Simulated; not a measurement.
Ideal-gas functions of `[NH2][AlH][CH]=O` at 400 K and 1 bar, from a frequency run at PBE0-D4/def2-TZVP.

Molar mass 73.03 g/mol, point group Cs (symmetry number 1), electronic degeneracy 1, moments of inertia 43.028, 128.79, 171.818 u Å². Harmonic wavenumbers (cm⁻¹, unscaled): 91, 111, 313, 366, 444, 522, 523, 617, 730, 793, 852, 1390, 1558, 1734, 1932, 2778, 3605, 3702.

Use S(trans) = R[1.5 ln M + 2.5 ln T − 1.1517]; rotational temperatures θ = 24.2544 K / I; S(rot) = R[ln(√π/σ · √(T³/θAθBθC)) + 1.5]; for each mode x = 1.438777 ν̃/T, S = R[x/(eˣ − 1) − ln(1 − e⁻ˣ)] and H = RT x/(eˣ − 1); 1 cm⁻¹ = 0.0119627 kJ/mol; R = 8.31446 J/(mol·K).

Problem. By hand: the entropy, in J/(mol·K).

Solution. Translation 168.5. Rotation: θ = 0.5637, 0.1883, 0.1412 K, giving 109.4. Vibration, mode by mode: 17.64, 16.00, 7.75, 6.60, 5.25, 4.20, 4.19, 3.21, 2.33, 1.95, 1.64, 0.34, 0.20, 0.12, 0.06, 0.00, 0.00, 0.00, in all 71.5. Electronic 0.0. Sum 349.4 J/(mol·K).

Problem. By hand: H − E and G − E in kJ/mol, counted from the electronic energy.

Solution. Zero-point energy ½ × 22061 × 0.0119627 = 132.0; thermal vibration 15.4; translation, rotation and pV give 4 RT = 13.3. H − E = 160.7 kJ/mol, and G − E = 160.7 − 400 × 349.4/1000 = 20.9 kJ/mol.

Vibration gives 20 % of the entropy, 33.6 J/(mol·K) of it from the modes under 150 cm⁻¹: soft modes count most, and the harmonic formula is weakest for them. The sum counts one conformer and one mirror image; others add a mixing term.

Wall times of runs on this molecule (8 atoms): PBE0-D4/def2-TZVP relaxation, 26 s; PBE0-D4/def2-TZVP vibrational analysis, 96 s. They ran on 2 threads of Arm Neoverse V1. The hosts were shared with other jobs. The program was a development build.
